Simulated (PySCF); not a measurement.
C2HBN2O2, SMILES N(=C=O)BN=C=O. Heavy atoms are numbered as in [BH:1]([N:3]=[C:4]=[O:5])[N:6]=[C:7]=[O:8]. Hydrogens are named by the atom that carries them.

Coordinates come from a TPSSh-D3(BJ)/def2-SVP optimisation. This is a generated structure with no PubChem entry under its InChIKey; it may be hypothetical. The values are those of a single conformer.

Calculation: r2SCAN/def2-TZVP (PySCF).

ESP charges are fitted to the potential on shells at 1.4 to 2.0 van der Waals radii. Atomic charges (e), one atom of each kind:

```tsv
atom	Löwdin	IAO	Mulliken	meta-Löwdin	ESP fit
B1 (BH)	-0.50	0.28	0.09	0.19	0.47
H on B1	0.07	0.00	0.02	0.01	-0.11
N3	0.28	-0.35	-0.15	-0.28	-0.41
C4	-0.27	0.55	0.31	0.50	0.56
O5	0.21	-0.33	-0.22	-0.32	-0.32
```

Q: Give the Mayer and Wiberg (Löwdin basis) orders of the bonds. (Estimate from the structure and the level; the computed values follow.)

A: 
| bond | Mayer | Wiberg |
|---|---|---|
| B1–N3 | 1.19 | 1.52 |
| N3–C4 | 2.06 | 2.31 |
| C4–O5 | 2.09 | 2.84 |
| B1–N6 | 1.19 | 1.52 |
| N6–C7 | 2.06 | 2.31 |
| C7–O8 | 2.09 | 2.84 |
